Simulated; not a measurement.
Reaction (substitution at a C–S bond): `CSB(C)N` + `BN[SiH2]C` → `BN(C)[SiH2]C` + `CB(N)S`

Gas-phase electronic energies from the program, PBE0-D4/def2-TZVP geometries. CCSD(T)/CBS adds triple-zeta CCSD(T) − MP2 to the extrapolated MP2 energy (def2 sets, frozen cores). This one scheme is used for every species. Functionals use def2-TZVPP. B3LYP here is the variant with VWN-RPA as its local correlation; programs differ in this. One conformer a species, not always the lowest.

Question: Is it downhill or uphill in electronic energy at CCSD(T)/CBS, and by how much? (Estimate.)

Answer: The calculation gave: Uphill: ΔE = +0.23 eV.

Question: What do these levels give: PBE0-D4, PBE, B3LYP, MP2/def2-QZVPP, HF/CBS(def2), CCSD/CBS(def2)? (Best estimate.)

Answer: The calculation gave: PBE0-D4 0.23, PBE 0.24, B3LYP 0.24, MP2/def2-QZVPP 0.24, HF/CBS(def2) 0.24, CCSD/CBS(def2) 0.23 eV.

Largest T1 diagnostic among the species: 0.012.

Wall times of runs on species here: PBE0-D4/def2-TZVP vibrational analysis (3 runs), 1.9 to 3.8 min each. They ran on 2 to 4 threads of Arm Neoverse V2 (where recorded). Some shared hosts; development build.
